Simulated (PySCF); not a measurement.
Ranking problems on computed properties.

Species are written as SMILES; each is one conformer at its optimised geometry, gas phase, non-relativistic unless stated. Electronic properties by PySCF.

Dipoles, sizes and rotational constants follow the conformer. The torsions of the flexible species, by atom-mapped SMILES:
- `[F:1][C:2]([F:3])([F:4])[SiH:5]([SiH3:6])[SiH3:7]`: F1–C2–Si5–Si6 -175°
- `[CH3:1][O:2][C@H:3]([F:4])[C:5](=[O:6])[OH:7]`: C1–O2–C3–F4 -67°, O2–C3–C5–O6 110°, H–O7–C5–C3 177°
- `[CH2:1]=[CH:2][c:3]1[n:4][nH:5][n:6][c:7]1[SiH3:8]`: C1–C2–C3–N4 -1°
- `[CH2:1]=[CH:2][n:3]1[n:4][n:5][cH:6][c:7]1[SiH3:8]`: C1–C2–N3–N4 0°

Question: Rank by lowest singlet excitation, highest first (TDDFT PBE0/def2-SVPD at GFN2-xTB geometries).
A. `CO[C@H](F)C(=O)O`
B. `C=Cc1n[nH]nc1[SiH3]`
C. `FC(F)(F)[SiH]([SiH3])[SiH3]`
D. `[C@H]1(C[C@@H]([SiH3])C1)Cl`
E. `C=Cn1nncc1[SiH3]`

Answer: D (7.05 eV), C (6.67 eV), A (5.74 eV), B (5.35 eV), E (4.78 eV).

Question: Give the two extremes of that set as wavelengths.

Answer: `C=Cn1nncc1[SiH3]`: 259 nm; `[SiH3][C@H]1C[C@H](Cl)C1`: 176 nm.

Question: Rank by HOMO–LUMO gap, highest first (PBE0/def2-SVPD at GFN2-xTB geometries).
A. `[SiH3][C@H]1C[C@H](Cl)C1`
B. `c1nnn(C=C)c1[SiH3]`
C. `CO[C@H](F)C(=O)O`
D. `FC(F)(F)[SiH]([SiH3])[SiH3]`

Answer: A (8.32 eV), C (8.04 eV), D (7.69 eV), B (5.93 eV).

Question: By how much do the two ends of that ranking differ?

Answer: By 2.39 eV, between `[SiH3][C@H]1C[C@H](Cl)C1` and `C=Cn1nncc1[SiH3]`.

Question: Rank by static isotropic polarisability, highest first (PBE0/def2-SVPD at GFN2-xTB geometries).
A. `[SiH3][C@H]1C[C@H](Cl)C1`
B. `FC(F)(F)[SiH]([SiH3])[SiH3]`
C. `C=CN1N=NC=C1[SiH3]`
D. `O=C(O)[C@H](OC)F`

Answer: B (103.7 au), C (95.5 au), A (86.6 au), D (50.7 au).

Question: By how much do the two ends of that ranking differ?

Answer: By 53.0 au, between `FC(F)(F)[SiH]([SiH3])[SiH3]` and `CO[C@H](F)C(=O)O`.

Question: Rank by electronic spatial extent ⟨r²⟩ about the centre of nuclear charge, highest first (PBE0/def2-SVPD at GFN2-xTB geometries).
A. `C=Cc1n[nH]nc1[SiH3]`
B. `[SiH3][C@H]1C[C@@H](C1)Cl`
C. `[SiH3][SiH]([SiH3])C(F)(F)F`
D. `[SiH3]c1n(C=C)nnc1`
E. `OC(=O)[C@@H](F)OC`

Answer: C (1541 bohr²), A (1210 bohr²), B (1177 bohr²), D (1165 bohr²), E (775 bohr²).

Question: By how much do the two ends of that ranking differ?

Answer: By 766 bohr², between `FC(F)(F)[SiH]([SiH3])[SiH3]` and `CO[C@H](F)C(=O)O`.

Question: Rank by dipole moment, lowest first (PBE0/def2-SVPD at GFN2-xTB geometries).
A. `[SiH3][C@H]1C[C@H](Cl)C1`
B. `C=CC1=NNN=C1[SiH3]`
C. `FC(F)(F)[SiH]([SiH3])[SiH3]`
D. `C=CN1N=NC=C1[SiH3]`
E. `CO[C@H](F)C(=O)O`

Answer: B (0.36 D), A (1.82 D), C (2.63 D), E (3.34 D), D (3.90 D).

Question: Rank by lowest triplet excitation (Tamm–Dancoff), lowest first (TDA PBE0/def2-SVPD at GFN2-xTB geometries).
A. `CO[C@H](F)C(=O)O`
B. `n1(c(cnn1)[SiH3])C=C`
C. `[SiH3][C@H]1C[C@H](Cl)C1`
D. `FC(F)(F)[SiH]([SiH3])[SiH3]`

Answer: B (3.56 eV), A (5.17 eV), D (5.60 eV), C (6.52 eV).

Run times: 5 timed runs behind this (TDDFT PBE0/def2-SVPD; inputs of 12 to 15 atoms) took 25 to 63 s of wall time each (median 35 s), on one thread of Arm Neoverse V1 or Intel Xeon 6975P-C (where recorded). Some hosts were shared with other jobs.
